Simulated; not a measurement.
Values are calculated unless marked as measured or tabulated.
Species: the scandium ion Sc2+. Configuration: [Ar] 3d1.

Code: a radial shooting solver on a logarithmic mesh with Libxc functionals. Model: Dirac Kohn-Sham, BLYP, spin-unpolarised, spherical densities, finite nucleus; open shells are shared between the two j in proportion to 2j + 1; Fermi nuclear charge, rms radius 3.5459 fm.

Energy parts (hartree):
total: -763.59011
kinetic: 770.35724
electron-nucleus: -1803.91209
Hartree: 308.78884
exchange-correlation: -38.82410

Orbitals (lengths in bohr, moments of r in powers of bohr):
orbital  occ.  eigenvalue (hartree)      <r^4>
1s1/2       2             -162.2211  0.0001326
2s1/2       2             -17.99744    0.03453
2p1/2       2             -14.95695    0.02782
2p3/2       4             -14.78606    0.02863
3s1/2       2              -2.58024      2.864
3p1/2       2              -1.80690      4.357
3p3/2       4              -1.78791      4.475
3d3/2     0.4              -0.65938      23.30
3d5/2     0.6              -0.65806      23.47
4s1/2       0              -0.59338      167.5
4p1/2       0              -0.44186      319.4
4p3/2       0              -0.43969      324.8

The highest occupied level is 3d5/2 at -17.907 eV. The electron density at the nucleus is 7259 e/bohr^3.

Run time: the run behind this needed 0.11 s of wall time on one thread (processor not recorded).
